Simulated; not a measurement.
Consider the redistribution: `CCB(C)O` + `[SiH3][O][Cd][Br]` → `CCB(O)O[SiH3]` + `[CH3][Cd][Br]`.

Calculated with an electronic-structure code (gas phase, PBE0-D4/def2-TZVP geometries, no zero-point term in ΔE). CCSD(T)/CBS adds triple-zeta CCSD(T) − MP2 to the extrapolated MP2 energy (def2 sets, frozen cores). DFT in def2-TZVPP. B3LYP here is the variant with VWN-RPA as its local correlation; programs differ in this. def2 core potentials past Kr. For Br, Cd outer-core shells are correlated without core-valence functions, which leaves a few kJ/mol of doubt a bond. Scalar relativity is left out up to krypton. Each species was taken in one conformer, which may not be the lowest.

```tsv
level	ΔE (kcal/mol)
r2SCAN	-24.1
B3LYP	-24.5
HF/def2-TZVPP	-22.9
HF/CBS(def2)	-22.0
```

Question: What does CCSD(T)/CBS give? (Best estimate.)

Answer: Computed: -23.4 kcal/mol. The listed levels differ from it by -0.7, -1.1, 0.5, 1.4 kcal/mol.

Largest T1 diagnostic among the species: 0.013.

In def2-TZVPP, CCSD(T) changes the Hartree–Fock value by −1.5 kcal/mol (the triples alone add −0.2 kcal/mol) and MP2 changes it by −3.1 kcal/mol.

CCSD(T)/CBS has its own doubt, a few kJ/mol and more with outer-core shells, so smaller differences from it don't rank the levels.

Wall times of runs on species here: CCSD(T)/def2-TZVPP single point (4 runs), 50 s to 4.7 min each. They ran on 2 to 4 threads of various AMD EPYC and Arm Neoverse processors (where recorded), plus one NVIDIA H100 GPU for one of the runs. Some shared hosts and GPUs; development build.
